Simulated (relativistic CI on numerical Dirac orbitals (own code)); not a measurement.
One change at a time: Hs XXXIX

Base calculation: Dirac-Coulomb-Breit CI, separate exchange-only KLI orbitals for each configuration, model QED (radiative potential, 1s self-energy scaled to tabulated hydrogen-like ionisation energies), unscaled Slater integrals.

Configurations in the expansion (outside the closed core [Kr] 4d10 4f14): 5s2 5p6 5d2, 5s2 5p6 5d 5f, 5s2 5p5 5d3, 5s2 5p6 5d 5g, 5s2 5p6 5d 6s, 5s2 5p5 5d2 5f, 5s 5p6 5d3, 5s2 5p6 5f 6s, 5s2 5p6 5d 6p, 5s2 5p5 5d2 5g, 5s 5p6 5d2 5f, 5s2 5p6 5f 5g, 5s2 5p6 6s 6p, 5s2 5p6 5d 6d, 5s2 5p5 5d2 6s, 5s 5p6 5d2 5g, 5s2 5p6 5g 6p, 5s2 5p6 5d 6f, 5s2 5p5 5d2 6p, 5s2 5p6 5d 7s, 5s2 5p6 5f2, 5s2 5p5 5f3, 5s2 5p6 5g2, 5s2 5p5 5f 5g2, 5s2 5p6 6s2, 5s2 5p5 5f 6s2, 5p6 5d4, 5p5 5d5, 5p5 5d4 5f, 5s2 5p6 5f 6p, 5s2 5p5 5f2 6p, 5s2 5p6 5g 6s, 5s2 5p5 5f 5g 6s, 5s2 5p6 6p2, 5s2 5p5 5f 6p2. Double excitations out of closed p, d and f shells are left out; levels of such configurations are missing from the list, as are those of other unlisted configurations, and high levels can miss mixing partners. These lack a partner that the ground configuration has and come out too high: 5s2 5p5 5d2 5g, 5s 5p6 5d2 5f, 5s2 5p5 5d2 6s, 5s 5p6 5d2 5g, 5s2 5p5 5d2 6p.

Variants: (1) QED terms removed; (2) one mean potential for all configurations. Shifts of the energy above 5s2 5p6 5d2 3F_2, in cm⁻¹, for the lowest level and the first level of each name with at least 55 % of one term (blank where a level changes its place among those of its configuration and J or its character, or is not in the variant):

```tsv
Level	Base	Δ(1)	Δ(2)
5s2 5p6 5d2 3F_2	0	0	0
5s2 5p6 5d2 3P_0	57324	-5	-8
5s2 5p6 5d2 3F_3	255294	-511	-22
5s2 5p6 5d2 3P_1	289415	-506	-24
5s2 5p6 5d2 1G_4	290825	-511	-24
5s2 5p6 5d2 3F_4	531132	-1019	-46
5s2 5p6 5d2 1S_0	613582	-1016	-54
5s2 5p5 5d3 3P°_1	1772619	+2181	-1373
5s2 5p5 5d3 3I°_7	1778687	+2191	-1376
5s2 5p6 5d 5f 3H°_4	1803851	+336	-1310
```

At this charge energies of transitions that change n are usually good to better than 1 %, and those within a shell (Δn = 0) to a few per cent. Terms inside the open d or f shell come out 10 to 20 % too wide with unscaled integrals.

Ionisation energy from the two ground configurations alone: base 1338.03 eV. The NIST ASD value (theoretical) is 1338 eV.

LS names give the leading component of a level, which can be under half, so a name can repeat, a term be missing and a line seem to break the LS rules.

Timing: 3 timed runs behind this took 9.8 to 12 s of wall time each, on one thread of Intel Xeon Platinum 8375C (Ice Lake). The hosts were shared with other jobs, which can slow a run.
